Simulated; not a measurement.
Someone proposes this structure and relaxes it. GaCl2 (intended: SMILES [Cl][Ga][Cl]), bond Ga1-Cl3 stretched by 0.9 A.

```xyz
3

Ga     0.7968     0.0162     0.4724
Cl     1.3838     0.3763    -1.5849
Cl    -2.1805    -0.3925     1.1125
```
Charge 0, spin multiplicity 2.

Q: What does the optimisation end at, by PBE0/def2-TZVP, unrestricted?

A: After 7 energy evaluations the energy has fallen by 151.1 kJ/mol and the intended bonds are there. Against the start: Newly counted as bonds: Ga1–Cl3 (3.07 → 2.16 Å). The end point (C2v): minimum.

Final geometry:
```xyz
3

Ga     0.4638    -0.0324     0.5641
Cl     1.1932     0.3344    -1.4355
Cl    -1.6569    -0.3020     0.8714
```

At the end point <S²> = 0.75. Bonds are judged by distance (1.2 times the sum of covalent radii, 1.32 for bridging hydrogen, 1.5 where pieces are held stiffly; atoms across a flat four-ring of two O, N, S or halogen bridges, and doubly bridged s-block atoms, are not joined).
